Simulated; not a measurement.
The numbers below are computed, except where a source is named.
All-electron atom: the nobelium ion No17+ in [Hg] 5f5.

Code: a radial shooting solver on a logarithmic mesh with Libxc functionals. Model: Dirac Kohn-Sham, BLYP, spin-unpolarised, spherical densities, finite nucleus; open shells fill j = l - 1/2 first; Fermi nuclear charge, rms radius 5.9 fm (estimated from 0.836 A^(1/3) + 0.57 fm).

Energy parts (eV):
total: -997855.85
kinetic: 1304121.50
electron-nucleus: -2621780.42
Hartree: 335317.02
exchange-correlation: -15513.96

Orbitals (lengths in bohr, moments of r in powers of bohr):
\begin{tabular}{lrrrrrr}
orbital & occ. & eigenvalue (eV) & <r> & <r^4> & <1/r> & small-component weight \\ \hline
1s1/2 & 2 & -149841.5 & 0.01162 & 1.108e-07 & 149.4 & 1.63e-01 \\
2s1/2 & 2 & -29440.76 & 0.04784 & 0.00001418 & 38.79 & 3.92e-02 \\
2p1/2 & 2 & -28555.84 & 0.03804 & 7.779e-06 & 38.92 & 3.96e-02 \\
2p3/2 & 4 & -22068.54 & 0.04974 & 0.00001798 & 25.71 & 3.18e-02 \\
3s1/2 & 2 & -7932.671 & 0.1253 & 0.0005039 & 13.91 & 1.37e-02 \\
3p1/2 & 2 & -7515.561 & 0.1168 & 0.0004168 & 13.85 & 1.37e-02 \\
3p3/2 & 4 & -5980.770 & 0.1377 & 0.0007641 & 10.34 & 1.14e-02 \\
3d3/2 & 4 & -5324.858 & 0.1180 & 0.0004703 & 10.25 & 1.13e-02 \\
3d5/2 & 6 & -5034.740 & 0.1240 & 0.0005544 & 9.623 & 1.07e-02 \\
4s1/2 & 2 & -2394.639 & 0.2698 & 0.009703 & 5.971 & 5.17e-03 \\
4p1/2 & 2 & -2198.304 & 0.2663 & 0.009580 & 5.871 & 5.08e-03 \\
4p3/2 & 4 & -1776.795 & 0.3056 & 0.01630 & 4.670 & 4.20e-03 \\
4d3/2 & 4 & -1467.501 & 0.2985 & 0.01607 & 4.500 & 3.98e-03 \\
4d5/2 & 6 & -1393.456 & 0.3096 & 0.01844 & 4.280 & 3.78e-03 \\
4f5/2 & 6 & -986.4493 & 0.2910 & 0.01653 & 4.051 & 3.44e-03 \\
4f7/2 & 8 & -965.5588 & 0.2962 & 0.01762 & 3.968 & 3.36e-03 \\
5s1/2 & 2 & -819.3969 & 0.5407 & 0.1478 & 2.751 & 1.86e-03 \\
5p1/2 & 2 & -736.1501 & 0.5537 & 0.1660 & 2.647 & 1.77e-03 \\
5p3/2 & 4 & -620.8233 & 0.6287 & 0.2732 & 2.199 & 1.45e-03 \\
5d3/2 & 4 & -496.6884 & 0.6697 & 0.3676 & 2.013 & 1.26e-03 \\
5d5/2 & 6 & -478.6182 & 0.6916 & 0.4164 & 1.932 & 1.19e-03 \\
6s1/2 & 2 & -365.0346 & 1.028 & 1.842 & 1.362 & 6.76e-04 \\
5f5/2 & 5 & -332.3198 & 0.7899 & 0.7683 & 1.628 & 8.85e-04 \\
5f7/2 & 0 & -328.4375 & 0.8007 & 0.8087 & 1.601 & 8.65e-04 \\
\end{tabular}

The highest occupied level is 5f5/2 at -332.32 eV. Summed over all electrons, <r^2> = 17.85 bohr^2, which gives a Langevin (diamagnetic) susceptibility term of -14.1 x 10^-6 cm^3/mol. The density falls to 0.001 e/bohr^3 at r = 2.04 bohr. The electron density at the nucleus is 1.45e+07 e/bohr^3. For comparison, the ionisation energy in NIST's Atomic Spectra Database is 367 eV (theoretical). In exact Kohn-Sham theory the highest level is minus the ionisation energy, but local and semilocal functionals leave it too shallow, through self-interaction and a potential that decays too fast; potentials with the right tail come closer.

Beside tabulated values, note that spin-unpolarised runs miss the spin-polarisation part of the exchange energy of open shells.

Run time: the run behind this took 0.18 s of wall time on one thread (processor not recorded).
